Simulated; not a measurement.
Results of a calculation; reference values are marked as such.
Effect of the nuclear size on the hassium ion Hs+, [Rn] 5f14 6d5 7s2. Code: a radial shooting solver on a logarithmic mesh with Libxc functionals. Model: Dirac Kohn-Sham, BLYP, spin-unpolarised, spherical densities, finite nucleus; open shells are shared between the two j in proportion to 2j + 1; Fermi nuclear charge, rms radius 5.97 fm. The rms radius is varied about that value; shifts are against it.

rms radius (fm) = 5.358: total energy shift (eV) -342; density at nucleus (e/bohr^3) 2.694e+07; 1s1/2 shift (meV) -124000; 2s1/2 shift (meV) -25200; 6s1/2 shift (meV) -110; 6p1/2 shift (meV) -9.00; 7s1/2 shift (meV) -12.0; 6d5/2 shift (meV) 5.29; 7p1/2 (empty) shift (meV) 0.761
rms radius (fm) = 5.6742: total energy shift (eV) -165; density at nucleus (e/bohr^3) 2.567e+07; 1s1/2 shift (meV) -60000; 2s1/2 shift (meV) -12200; 6s1/2 shift (meV) -52.9; 6p1/2 shift (meV) -4.36; 7s1/2 shift (meV) -5.77; 6d5/2 shift (meV) 2.55; 7p1/2 (empty) shift (meV) 0.366
rms radius (fm) = 5.9666: total energy shift (eV) 0; density at nucleus (e/bohr^3) 2.461e+07; 1s1/2 shift (meV) 0.000; 2s1/2 shift (meV) 0.000; 6s1/2 shift (meV) 0.000; 6p1/2 shift (meV) 0.000; 7s1/2 shift (meV) 0.000; 6d5/2 shift (meV) 0.000; 7p1/2 (empty) shift (meV) 0.000
rms radius (fm) = 6.5573: total energy shift (eV) 338; density at nucleus (e/bohr^3) 2.272e+07; 1s1/2 shift (meV) 123000; 2s1/2 shift (meV) 24900; 6s1/2 shift (meV) 108; 6p1/2 shift (meV) 8.96; 7s1/2 shift (meV) 11.8; 6d5/2 shift (meV) -5.22; 7p1/2 (empty) shift (meV) -0.743
rms radius (fm) = 6.6289: total energy shift (eV) 379; density at nucleus (e/bohr^3) 2.251e+07; 1s1/2 shift (meV) 138000; 2s1/2 shift (meV) 27900; 6s1/2 shift (meV) 121; 6p1/2 shift (meV) 10.1; 7s1/2 shift (meV) 13.2; 6d5/2 shift (meV) -5.86; 7p1/2 (empty) shift (meV) -0.833

Slopes of the eigenvalues against <r^2> in GHz/fm^2, as finite differences over the two radii next to the reference (eigenvalue slopes, not the field-shift constants of lines): 1s1/2 4090000, 2s1/2 829000, 6s1/2 3600, 6p1/2 298, 7s1/2 393, 6d5/2 -174, 7p1/2 (empty) -24.8.

Cost: 5 timed runs behind this needed 0.29 s of wall time each, on one thread (processor not recorded).
